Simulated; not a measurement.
A set of 12 reactions (redistribution), with CCSD(T)/CBS values in kJ/mol:

```csv
reaction,ΔE
`[GaH2][SeH]` + `[CH3][Al]([OH])[SiH2]O` → `[CH3][Al]([OH])[Se][GaH2]` + `O[SiH3]`,-174.9
`C[B](F)[GeH3]` + `[SiH3]OC1CO1` → `CB(F)[SiH3]` + `[GeH3][O]C1CO1`,84.9
`COB(F)OC` + `COB(S)Br` → `COB(F)Br` + `COB(S)OC`,5.8
`[OH][Sn][F]` + `[OH][Ga]([SH])[O][SiH3]` → `[F][Sn][O][SiH3]` + `[OH][Ga]([OH])[SH]`,-12.0
`C[O][In]([CH3])[O]C` + `[SiH3][CH2][InH2]` → `C[O][InH][O]C` + `[CH3][InH][CH2][SiH3]`,3.9
`[BH2][GaH][F]` + `[SiH3][AlH][Br]` → `[F][GaH][Br]` + `[BH2][AlH][SiH3]`,58.4
`[CH3][SnH2][CH2][AlH2]` + `F[SiH](Cl)[GeH3]` → `F[SiH]([AlH2])[GeH3]` + `[CH3][SnH2][CH2]Cl`,198.3
`[OH][AlH][CH]=S` + `[Cl][SbH2]` → `[OH][AlH][Cl]` + `S=[CH][SbH2]`,-84.2
`[OH][Zn][O][SiH3]` + `[F][GeH2][O][SiH3]` → `[SiH3][O][Zn][O][SiH3]` + `[OH][GeH2][F]`,-7.3
`FC[SiH]1[SiH2][Se]1` + `F[SiH2][NH][AlH2]` → `F[SiH]1[SiH2][Se]1` + `FC[SiH2][NH][AlH2]`,6.6
`C=[CH][AlH][CH3]` + `C=[C]([GeH3])Br` → `C=[C](Br)[AlH][CH3]` + `C=[CH][GeH3]`,-7.9
`CB(N)[SiH3]` + `C[SiH2]BCl` → `CB([SiH3])BCl` + `C[SiH2]N`,79.3
```

Program: an electronic-structure code. Geometries: PBE0-D4/def2-TZVP. ΔE: electronic, gas phase. CCSD(T)/CBS is the MP2 limit (def2-TZVPP, def2-QZVPP) plus CCSD(T) − MP2 in def2-TZVPP, frozen cores. This one scheme is used for every species. Functionals use def2-TZVPP. B3LYP here is the variant with VWN-RPA as its local correlation; programs differ in this. def2 core potentials past Kr. For Br, Ga, Ge, In, Sb, Se, Sn outer-core shells are correlated without core-valence functions, which leaves a few kJ/mol of doubt a bond. Scalar relativity is left out up to krypton. One conformer a species, not always the lowest. Close contacts that the SMILES don't draw, and that count in the energies: Ga···O 2.10 Å in `[CH3][Al]([OH])[Se][GaH2]`; Al···F 2.01 Å in `FC[SiH2][NH][AlH2]`.

**Question.** Give the mean, mean absolute and largest difference (level minus CCSD(T)/CBS, kJ/mol) for: PBE-D4, r2SCAN-D4, B3LYP-D4, B2PLYP, PBE, r2SCAN, B3LYP, HF/def2-TZVPP, SCS-MP2/def2-TZVPP, CCSD/def2-TZVPP, HF/def2-QZVPP, MP2/def2-QZVPP, SCS-MP2/def2-QZVPP, MP2/CBS(def2). (Estimate.)

**Answer.** The calculation gave: 
```
             level  mean  mean absolute  largest
            PBE-D4   0.0            7.6     26.9
         r2SCAN-D4  -1.4            2.5     -6.7
          B3LYP-D4   0.5            4.0     15.1
            B2PLYP   0.1            2.2      7.9
               PBE   0.3            8.4     31.9
            r2SCAN  -1.4            2.5     -6.7
             B3LYP   1.0            5.3     23.5
     HF/def2-TZVPP  -1.3            4.5    -10.6
SCS-MP2/def2-TZVPP  -1.0            3.0     -8.5
   CCSD/def2-TZVPP  -1.0            2.0     -5.9
     HF/def2-QZVPP  -1.1            4.4    -12.0
    MP2/def2-QZVPP  -0.3            4.3     14.4
SCS-MP2/def2-QZVPP  -0.4            2.4     -7.2
     MP2/CBS(def2)   0.2            4.7     15.2
```

The largest T1 diagnostic in the set is 0.018, for `[OH][Sn][F]` (customary mark 0.02).

CCSD(T)/CBS is a level of theory with its own doubt, and the functionals carry their triple-zeta basis error, so these figures describe this set and don't rank the functionals.

Wall-clock times of runs on species here (4 to 15 atoms): PBE-D4/def2-TZVPP single point (48 runs), 0.65 to 16 s each on 2 to 4 threads, plus one NVIDIA H100 GPU for 4 of the runs; B3LYP-D4/def2-TZVPP single point (48 runs), 0.85 to 24 s each on 2 to 4 threads, plus one NVIDIA H100 GPU for 4 of the runs; r2SCAN-D4/def2-TZVPP single point (48 runs), 1.4 to 22 s each on 2 to 4 threads, plus one NVIDIA H100 GPU for 4 of the runs; CCSD(T)/def2-QZVPP single point (6 runs), 3.1 s to 3.2 min each on 2 to 4 threads, plus one NVIDIA H100 GPU for 3 of the runs; PBE0-D4/def2-TZVP relaxation (48 runs), 6 s to 3.4 min each on 2 to 4 threads, plus one NVIDIA H100 GPU for 4 of the runs; PBE0-D4/def2-TZVP vibrational analysis (34 runs), 15 s to 6 min each on 2 to 4 threads, plus one NVIDIA H100 GPU for 3 of the runs. They ran on various AMD EPYC, Arm Neoverse and Intel Xeon processors (where recorded). Some hosts and some GPUs were shared, so the times are rough. The program was a development build.
